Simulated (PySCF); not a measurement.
# H₅BSi₂ (charge 0, multiplicity 1)

All values below come from PBE0-D3(BJ)/def2-TZVP run with PySCF. In this run the bonds changed from the drawn structure B[Si][SiH3].

- HOMO: -6.81 eV
- dipole moment: 0.18 D
- LUMO: -1.80 eV
- HOMO–LUMO gap: 5.00 eV
- total energy: -606.5059 Ha
- cost: very roughly 20 core-seconds (single point at the final geometry, relaxation not included)

Bonds (Å): B1–Si2 1.827, B1–Si3 2.166, B1–H4 1.187, B1–H5 1.307, Si2–Si3 2.551, Si3–H6 1.487, Si3–H7 1.492, Si3–H8 1.485. Angles (°): Si2–B1–Si3 78.9, Si2–B1–H4 171.5, Si2–B1–H5 63.8, Si3–B1–H4 109.4, Si3–B1–H5 101.3, H4–B1–H5 114.8, B1–Si2–Si3 56.5, B1–Si3–Si2 44.7, B1–Si3–H6 92.5, B1–Si3–H7 120.4, B1–Si3–H8 117.8, Si2–Si3–H6 128.2, Si2–Si3–H7 82.7, Si2–Si3–H8 115.9, H6–Si3–H7 106.1, H6–Si3–H8 109.4, H7–Si3–H8 108.3.
Charge 0, spin multiplicity 1.
